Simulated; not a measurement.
Saddle point of C$_{4}$H$_{12}$S$_{2}$Zn$_{2}$, singlet (C₄H₁₀Zn ([CH3][CH2][Zn][CH2][CH3]) + ZnH₂S₂ ([SH][Zn][SH]) → C₂H₆S₂Zn₂ ([CH3][CH2][Zn][S][Zn][SH]) + C₂H₆ (CC); bonds formed: Zn1–S7, C2–H6; bonds broken: Zn1–C2, H6–S7), PBE0-D4/def2-TZVP structure:

```xyz
20
angstrom
Zn -0.3300 0.6575 0.6495
C -0.4480 1.9220 -1.0500
C -0.6413 1.0807 -2.3040
C -1.2036 -0.4458 2.0096
C -0.2302 -1.2579 2.8556
H 0.9028 1.4500 -0.4332
S 2.1827 0.7884 0.2659
Zn 2.3552 -0.8430 -1.1196
S 2.5437 -2.4581 -2.5510
H 0.1777 2.7968 -1.2578
H -1.3998 2.3519 -0.7107
H 0.2920 0.5927 -2.6101
H -1.3785 0.2863 -2.1566
H -0.9755 1.6747 -3.1599
H -1.8053 0.2154 2.6417
H -1.9178 -1.1031 1.5025
H 0.4762 -0.6167 3.3881
H -0.7512 -1.8629 3.6062
H 0.3683 -1.9421 2.2480
H 1.7828 -3.2869 -1.8146
```

Energies are electronic, without zero-point energy. Barriers and step energies count from the start structure reached by relaxing down the imaginary mode; all methods use the PBE0-D4 structures, on which another method's saddle can fall below an end. Program: an electronic-structure code. Basis: def2-TZVPP, with def2-QZVPP for the basis limit. Cores are frozen in the correlated methods. The 3s and 3p shells of Cu and Zn are frozen; filled d shells are correlated. B3LYP uses VWN-RPA correlation. Extrapolation: Hartree–Fock as exp(−7.88 √X), correlation as X^−2.97.

```
      method  barrier (kJ/mol)  step energy (kJ/mol)
       SPW92              43.1                -117.3
      PBE-D4              58.7                -131.2
     BLYP-D4              75.8                -132.0
   r2SCAN-D4                 ?                -138.1
      B97M-V              78.3                -143.1
     PBE0-D4              68.1                -137.8
    B3LYP-D4              82.0                -138.0
  r2SCAN0-D4              70.7                -142.5
    BHLYP-D4                 ?                -145.9
CAM-B3LYP-D4              88.0                -139.0
     wB97X-V              89.5                -137.8
     wB97M-V                 ?                -133.8
      B2PLYP              77.3                -147.4
    PBE-QIDH              72.6                -143.8
  RPA on PBE              90.2                -129.1
          HF             114.1                -177.3
         MP2              76.7                -137.9
        CCSD              93.1                -140.7
     CCSD(T)              85.0                -136.1
```

(1) Fill in the withheld barriers. (To be estimated.)

The T1 diagnostic stays at or below 0.014.

## Answers

(1) By the calculation: wB97M-V 89.3; r2SCAN-D4 63.4; BHLYP-D4 94.8 kJ/mol. Each is the energy of the saddle less that of the start structure, by the same method.

For comparison, the barrier by CCSD(T) at an estimated basis limit (MP2 extrapolated from triple and quadruple zeta, plus CCSD(T) − MP2 in triple zeta) is 79.7 kJ/mol.

Exchanges of this kind with a chalcogen hydride build sulfide and selenide films. Here a small cluster stands in for the surface site.

Labels in which every atom is bracketed show which atoms are joined, not bond orders.

For scale, one of the runs: CCSD(T)/def2-TZVPP, 504 basis functions, launched by `dft run in.yaml --threads 4 --pin off --events-out ev --progress --plain --max-ram 66560MiB --backend cuda --devices 0, --max-vram 37GiB`. Hardware: 4 CPU threads of an AMD EPYC 7R13 and a share of one NVIDIA H100, shared host. Wall time 2.1 min; peak host memory 2.5 GiB.
